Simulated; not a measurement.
`OC[BH][AlH][SH]` + `CC(C)BCl` → `OCBBCl` + `C[CH](C)[AlH][SH]`  (redistribution)

Gas-phase electronic energies from the program, PBE0-D4/def2-TZVP geometries. CCSD(T)/CBS adds triple-zeta CCSD(T) − MP2 to the extrapolated MP2 energy (def2 sets, frozen cores). Functionals use def2-TZVPP. One conformer a species, not always the lowest. Close contacts that the SMILES don't draw, and that count in the energies: B···O 1.69 Å in `OC[BH][AlH][SH]`; B···O 1.69 Å in `OCBBCl`.

```
            species  r2SCAN-D4 energy (Eh)
  `OC[BH][AlH][SH]`             -782.34964
         `CC(C)BCl`             -604.16412
           `OCBBCl`             -626.17781
`C[CH](C)[AlH][SH]`             -760.33295
```

**Question.** Work out ΔE.

**Answer.** ΔE = (-626.17781) + (-760.33295) − (-782.34964) − (-604.16412) = 0.00300 Eh = +7.9 kJ/mol. CCSD(T)/CBS gives +10.0 kJ/mol.

Largest T1 diagnostic among the species: 0.013.

In def2-TZVPP, CCSD(T) changes the Hartree–Fock value by +6.9 kJ/mol (the triples alone add +1.5 kJ/mol) and MP2 changes it by +6.5 kJ/mol. The D4 term adds +3.3 kJ/mol with B3LYP and +1.6 kJ/mol with PBE0; it sums over pairs of atoms, weighted by their polarisabilities, and B3LYP, whose exchange is more repulsive, gets the larger term.

B3LYP here is the variant with VWN-RPA as its local correlation; programs differ in this.

Wall-clock times of runs on species here (10 to 14 atoms): PBE0-D4/def2-TZVPP single point (4 runs), 1.9 to 4.7 s each; PBE0-D4/def2-TZVP vibrational analysis (3 runs), 2.7 to 4.6 min each. They ran on 4 threads of various AMD EPYC and Arm Neoverse processors. The hosts were shared with other jobs. The program was a development build.
